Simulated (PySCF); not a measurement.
PySCF was given this input:
```python
from pyscf import gto, scf, mcscf, mrpt
import numpy

mol = gto.M(
    atom='''
B    -0.24400447    0.12783938    0.54934984
C    -0.52987185    0.53995948    2.06163975
H    -1.19283368   -0.17908372    2.53811806
H    -0.99167624    1.51982313    2.13631349
H     0.38579191    0.55289187    2.64851441
C     0.48759341   -1.24129061    0.26111214
C     1.56280886   -1.40664909   -0.49835827
H    -0.05273337   -2.46805111    0.97817419
H     2.05038846   -2.36242075   -0.62364656
H     2.02653941   -0.57985953   -1.01440940
O    -0.66638005    0.98264724   -0.38418883
C    -0.55793402    0.82148016   -1.77504371
H    -0.32118870   -0.20959800   -2.04924059
H    -1.50968121    1.11194919   -2.22578360
H     0.22649876    1.48247128   -2.15250303
''',
    basis='sto-3g',
    verbose=4,
)

mf = scf.RHF(mol)
mf.kernel()
mc = mcscf.CASCI(mf, 3, 4)
mc.fix_spin_(ss=0.0)
mc.kernel()
occ = numpy.linalg.eigvalsh(mc.fcisolver.make_rdm1(mc.ci, mc.ncas, mc.nelecas))[::-1]
ss = mc.fcisolver.spin_square(mc.ci, mc.ncas, mc.nelecas)[0]
print('natural occupations', occ.round(4), ' <S^2>', round(ss, 4))
e2 = mrpt.NEVPT(mc).kernel()
print('E(NEVPT2) = %.10f' % (mc.e_tot + e2))
```

### Question
Predict the natural occupations of the active orbitals from CASCI(4,3)+NEVPT2/STO-3G (PySCF).

### Answer
2.00, 1.98, 0.02

### Question
Predict the NEVPT2 correction from CASCI(4,3)+NEVPT2/STO-3G.

### Answer
-0.3156 Eh

### Question
What nuclear repulsion energy does CASCI(4,3)+NEVPT2/STO-3G give?

### Answer
216.1141 Eh

### Question
Predict the SCF-reference Mulliken (on the basis functions themselves) charges in atom order from CASCI(4,3)+NEVPT2/STO-3G.

### Answer
B1 0.44, C2 -0.30, H3 0.05, H4 0.05, H5 0.05, C6 -0.11, C7 -0.15, H8 -0.01, H9 0.06, H10 0.05, O11 -0.32, C12 -0.05, H13 0.07, H14 0.08, H15 0.07

### Question
What total energy does CASCI(4,3)+NEVPT2/STO-3G give?

### Answer
-253.3412 Eh

### Question
Give the SCF-reference dipole moment at the level CASCI(4,3)+NEVPT2/STO-3G.

### Answer
1.41 D
